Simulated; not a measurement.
Reactions of CH₆N₂SeSi (`N=C(N)[Se][SiH3]`).

Gas-phase electronic energies from the program, PBE0-D4/def2-TZVP geometries. CBS: MP2 limit from def2 TZ/QZ plus the TZ coupled-cluster correction, frozen cores. Functionals use def2-TZVPP. B3LYP here is the variant with VWN-RPA as its local correlation; programs differ in this. Elements past krypton have def2 core potentials. For Se, Te outer-core shells are correlated without core-valence functions, which leaves a few kJ/mol of doubt a bond. Scalar relativity is left out up to krypton. One conformer a species, not always the lowest.

```csv
reaction,ωB97M-V (kcal/mol),ωB97X-V (kcal/mol),MP2/CBS(def2) (kcal/mol),B3LYP-D4 (kcal/mol),CCSD(T)/CBS(def2) (kcal/mol)
`N=C(N)[Se][SiH3]` + `C#C[SiH2]S` → `C#C[SiH2]S[SiH3]` + `N=C(N)[SeH]`,-0.9,-1.0,-0.7,-0.8,-0.5
`N=C(N)[Se][SiH3]` + `C[Se]C` → `C[Se][Se][SiH3]` + `CC(=N)N`,-15.2,-14.9,-14.0,-15.3,-15.0
`N=C(N)[Se][SiH3]` + `C=C=C(O)Cl` → `C=C=C(Cl)O[SiH3]` + `N=C(N)[SeH]`,-5.3,-5.5,-4.6,-6.0,-5.0
`N=C(N)[Se][SiH3]` + H₂Te → `[SiH3][SeH]` + `N=C(N)[TeH]`,0.5,0.5,-1.0,0.0,-0.8
```

Largest T1 diagnostic: 0.014, for `N=C(N)[TeH]`.

Wall-clock times of runs on species here (3 to 11 atoms): PBE0-D4/def2-TZVPP single point (12 runs), 0.25 to 14 s each; PBE0-D4/def2-TZVP vibrational analysis (10 runs), 1.5 s to 3 min each. They ran on 2 to 4 threads of various Arm Neoverse and Intel Xeon processors (where recorded). Some hosts were shared with other jobs. The program was a development build.
